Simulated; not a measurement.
The numbers below are computed, except where a source is named.
Isoelectronic series with 16 electrons, each ion in its NIST ground configuration. Code: a radial shooting solver on a logarithmic mesh with Libxc functionals. Model: scalar-relativistic Kohn-Sham, PBE, spin-polarised, spherical densities, finite nucleus; open shells are filled with parallel spins first (spin-orbit coupling, left out, can overturn this in heavy ions); Fermi nuclear charge, rms radius of each element as measured or else 0.836 A^(1/3) + 0.57 fm. Total energies (hartree) and orbital eigenvalues (hartree):

ion    configuration  E (hartree)    3p down      3p up    3s down
S       [Ne] 3s2 3p4   -399.07678   -0.21965   -0.28258   -0.59268
Cr8+    [Ne] 3s2 3p4  -1028.24780   -7.23887   -7.40644   -8.35791
Ge16+   [Ne] 3s2 3p4  -1967.12736  -21.65068  -21.91550  -23.62958
Zr24+   [Ne] 3s2 3p4  -3224.40368  -43.38477  -43.74633  -46.45546
Cd32+   [Ne] 3s2 3p4  -4812.63934  -72.55289  -73.01181  -77.12250
Ba40+   [Ne] 3s2 3p4   -6748.6382  -109.3283  -109.8858  -116.0543
Gd48+   [Ne] 3s2 3p4   -9054.3393  -153.9351  -154.5927  -163.8279
Hf56+   [Ne] 3s2 3p4  -11758.3787  -206.6483  -207.4081  -221.2182
Hg64+   [Ne] 3s2 3p4  -14898.2762  -267.7975  -268.6619  -289.2670
Ra72+   [Ne] 3s2 3p4  -18523.4353  -337.7718  -338.7442  -369.3847
Cm80+   [Ne] 3s2 3p4  -22702.0755  -417.0264  -418.1107  -463.5512
Rf88+   [Ne] 3s2 3p4  -27527.9145  -506.0913  -507.2928  -574.5642

Time and hardware: 12 timed runs behind this took 0.12 to 0.14 s of wall time each (median 0.13 s), on one thread (processor not recorded).
